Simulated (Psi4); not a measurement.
CHO₂ (SMILES O=C=[OH+]), charge +1, singlet, at a GFN2-xTB geometry.

Input for Psi4:
```
memory 2 GB

molecule {
1 1
O     1.21306943   -0.14410509   -0.06170642
C     0.10887143   -0.00061822   -0.02177577
O    -1.06740096    0.07785148    0.11883730
H    -1.81857638    0.53373819   -0.32639241
}

set {
  basis 6-31g**
  puream true
}

energy('ccsd(t)')
print_variables()
```

**Question.** What is the computed number of basis functions (CCSD(T)/6-31G** in Psi4)?

**Answer.** 47

**Question.** Estimate the coupled-cluster correlation energy (without the perturbative part) that CCSD(T)/6-31G** returns for this input.

**Answer.** -0.4696 Eh

**Question.** Predict the nuclear repulsion energy from CCSD(T)/6-31G**.

**Answer.** 66.1520 Eh

**Question.** What total energy does CCSD(T)/6-31G** give?

**Answer.** -188.3327 Eh
